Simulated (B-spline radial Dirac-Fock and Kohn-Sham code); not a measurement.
# Photoelectron lines of Ds⁵⁺ at 647 eV

System: the Ds⁵⁺ ion, [Rn] 5f14 6d5 (predicted ground configuration).

Calculated with a radial finite-basis atomic code, using Dirac-Hartree-Slater photoionisation with all multipoles and Dirac-Fock thresholds. The asymmetry parameter β is from the dipole term alone. Kinetic energies are from the vacuum level. Open shells are spread statistically over j, without multiplet splitting.

The last column is dσ/dΩ = σ/(4π) · [1 − (β/2) P₂(cos θ)] at θ = 0° from the beam of unpolarised light.

```
subshell  electrons  binding (eV)  kinetic (eV)  σ (kb)      β  dσ/dΩ (kb/sr)
   5p3/2          4         503.4         143.6     145  -0.53           14.6
   5d3/2          4         344.8         302.2    92.2  -0.82           10.3
   5d5/2          6         317.9         329.1     178  -0.13           15.1
   5f5/2          6         129.5         517.5     261   0.26           18.1
   5f7/2          8         124.3         522.7     358   0.36           23.3
      6s          2         193.6         453.4    12.3  -0.08           1.02
   6p1/2          2         153.7         493.3    9.52   0.20          0.681
   6p3/2          4         114.4         532.6    33.7   0.16           2.47
   6d3/2          2         68.27         578.7    8.86  -0.29          0.807
   6d5/2          3         65.11         581.9    15.7   0.44          0.970
```

Branching ratios of the spin-orbit partners (statistical value in brackets): 5d 1.93 (1.50), 5f 1.37 (1.33), 6p 3.54 (2.00), 6d 1.77 (1.50).

Run: 9.7 s of CPU time on 1 thread of Neoverse-V1 (shared host), peak memory 0.48 GiB.
